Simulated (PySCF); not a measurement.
## Löwdin shares of the frontier orbitals

Species: C6H11PSe.
SMILES with atom numbers: `[CH3:1][C:2]1=[C:3]([CH3:4])[P@@H:5](=[Se:6])[CH2:7][CH2:8]1` (hydrogens: H9, H10, H11 on C1; H12, H13, H14 on C4; H15 on P5; H16, H17 on C7; H18, H19 on C8)

Geometry (PBE0-D3(BJ)/def2-SVP, Å), atoms numbered from 1 in this order:
```
atom  x, y, z in Å
C1     0.364    2.179    0.037
C2    -0.082    0.756    0.094
C3     0.669   -0.322   -0.212
C4     2.090   -0.393   -0.650
P5    -0.299   -1.849   -0.014
Se6    0.606   -3.510    0.882
C7    -1.680   -0.990    0.838
C8    -1.517    0.491    0.492
H9     0.280    2.648    1.031
H10    1.399    2.287   -0.311
H11   -0.287    2.759   -0.639
H12    2.611    0.567   -0.533
H13    2.622   -1.159   -0.062
H14    2.166   -0.697   -1.708
H15   -0.808   -2.109   -1.324
H16   -2.655   -1.418    0.570
H17   -1.508   -1.177    1.909
H18   -2.178    0.778   -0.347
H19   -1.811    1.137    1.337
```

Method: TDDFT B3LYP/def2-SVPD, vertical, gas phase, core orbitals frozen in the response (PySCF). Relativistic effects, spin–orbit coupling among them, are left out although an element past zinc is present.

Frontier orbitals with the atoms that hold most of them (Löwdin shares over 4%, at most four atoms; ? is withheld):

```tsv
orbital	ε (eV)	atoms
HOMO-3	-9.24	Se6 45%, P5 24%, C3 7%, C8 5%
HOMO-2	-7.24	C3 31%, C2 28%, C4 7%, C8 6%
HOMO-1	-5.82	?
HOMO	-5.75	Se6 77%, P5 16%
LUMO	-0.77	?
LUMO+1	-0.22	Se6 25%, H15 12%, P5 12%, C8 9%
LUMO+2	0.26	Se6 21%, C1 17%, P5 8%, H9 7%
```

Task: Which atoms hold the LUMO, and with what shares?

Result: C2 (bonded to 3 C) 28%; C3 (bonded to 2 C and P) 22%; P5 (bonded to 2 C, Se and H) 11%; Se6 (bonded to P) 6%. By element: carbon 51% or more, phosphorus 11%, selenium 6%.

Task: Give the leading atoms of the HOMO-1.

Result: Se6 (bonded to P) 75%; P5 (bonded to 2 C, Se and H) 14%.

Task: The HOMO–LUMO gap is 4.98 eV. Where does the response calculation put the lowest singlet, and from which orbitals?

Result: S1 is at 4.14 eV (f = 0.013), 0.84 eV below the gap, made of HOMO→LUMO (77%), HOMO-1→LUMO (20%). 

Task: One configuration dominates each of S1, S2, S3 and S4. Which, and how do the shares of the two leading atoms of either orbital change from the occupied to the empty one?

Result: 
- S1 (4.14 eV, f 0.013), HOMO→LUMO (77%): Se6 77% → 6%, P5 16% → 11%, C2 at most 4% → 28%, C3 at most 4% → 22%
- S2 (4.22 eV, f 0.0026), HOMO-1→LUMO (80%): Se6 75% → 6%, P5 14% → 11%, C2 at most 4% → 28%, C3 at most 4% → 22%
- S3 (4.68 eV, f 0.0018), HOMO-1→LUMO+1 (88%): Se6 75% → 25%, P5 14% → 12%, H15 at most 4% → 12%
- S4 (4.72 eV, f 0.017), HOMO→LUMO+1 (86%): Se6 77% → 25%, P5 16% → 12%, H15 at most 4% → 12%

One conformer stands for the species.

The TDDFT B3LYP/def2-SVPD run behind this (19 atoms in its input) took 11 min of wall time on one thread of Arm Neoverse N1, with a peak memory of 1.1 GiB. The host was shared with other jobs.
